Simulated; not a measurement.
Reactions of `CO[SiH](O)[SiH3]`.

Computed with an electronic-structure code on PBE0-D4/def2-TZVP structures; ΔE is electronic, products minus reactants. CCSD(T)/CBS adds triple-zeta CCSD(T) − MP2 to the extrapolated MP2 energy (def2 sets, frozen cores). This one scheme is used for every species. Open shells (•) are unrestricted, without spin–orbit coupling. Elements past krypton have def2 core potentials. For Te outer-core shells are correlated without core-valence functions, which leaves a few kJ/mol of doubt a bond. One conformer a species, not always the lowest.

| reaction | CCSD/CBS(def2) (kcal/mol) | CCSD(T)/CBS(def2) (kcal/mol) |
| --- | --- | --- |
| `CO[SiH](O)[SiH3]` + BH₃ → `B[SiH](O)[SiH3]` + CH₃OH | 30.3 | 29.9 |
| `CO[SiH](O)[SiH3]` + H₂Te → `O[SiH]([SiH3])[TeH]` + CH₃OH | 9.2 | 8.4 |
| `CO[SiH](O)[SiH3]` + `C#COC` → `C#COCC` + `O[SiH](O)[SiH3]` | -16.5 | -16.8 |
| `CO[SiH](O)[SiH3]` + H₂O → `CO[SiH](O)O` + SiH₄ | -31.5 | -30.7 |
| `CO[SiH](O)[SiH3]` + `CC(=N)Cl` → `C/N=C(/C)Cl` + `O[SiH](O)[SiH3]` | -8.2 | -8.6 |
| `CO[SiH](O)[SiH3]` + `F[C](F)F`• → `CO[Si](O)[SiH3]`• + trifluoromethane | -17.2 | -17.7 |
| `CO[SiH](O)[SiH3]` + `[OH]`• → `CO[Si](O)[SiH3]`• + H₂O | -28.1 | -29.8 |
| `CO[SiH](O)[SiH3]` + PH₃ → `O[SiH]([SiH3])P` + CH₃OH | 20.8 | 20.2 |

Largest T1 diagnostic: 0.015, for `CO[Si](O)[SiH3]`•.

Wall-clock times of runs on species here: PBE0-D4/def2-TZVP vibrational analysis (16 runs), 0.8 s to 4.1 min each. They ran on 2 to 4 threads of various AMD EPYC and Arm Neoverse processors (where recorded), plus one NVIDIA H100 GPU for one of the runs. Some shared hosts and GPUs; development build.
